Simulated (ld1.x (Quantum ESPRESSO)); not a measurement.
**Building the TM potential for Dy (PBE, scalar-relativistic).**

- Element: Dy
- Generator: ld1.x (Quantum ESPRESSO) 7.5
- Type: norm-conserving Troullier–Martins (Kleinman–Bylander form)
- Functional: PBE
- Relativity: scalar-relativistic
- Frozen core: [Kr] 4d10 5s2
- Valence charge: 18
- Reference configuration: 4f10 5p6 5d0 6s2 6p0
- Partial waves: 6s (bound): rc 3.15 bohr; 5d (bound, empty): rc 3.05 bohr; 4f (bound): rc 1.15 bohr; 5p (bound): rc 2.20 bohr
- Local potential: the p channel
- Core correction: Bessel-smoothed model core, default radius (core density twice the valence density)

All-electron outer shells of the reference configuration (PBE, scalar-relativistic, ld1.x):

```csv
shell,level (eV),outermost node (bohr),outermost maximum (bohr)
4d,-153.01,0.26,0.53
5s,-48.92,0.63,1.16
5p,-25.35,0.67,1.33
6s,-3.75,1.57,3.48
4f,-3.11,–,0.54
5d,-1.17,0.76,2.11
6p,-1.16,1.93,4.82
```

Problem. Does the generator finish with these settings?

Solution. No. ld1.x (Quantum ESPRESSO) 7.5 stopped with "run_pseudo: Errors in PS-KS equation": the pseudo-atom solver did not find the valence states with the expected number of nodes, which is the usual sign of a ghost state. Before that it printed "Warning: n=4, l=3 expected 0 nodes, found 1".

The calculation behind this lasted 1.7 s of wall time on one thread (processor not recorded).
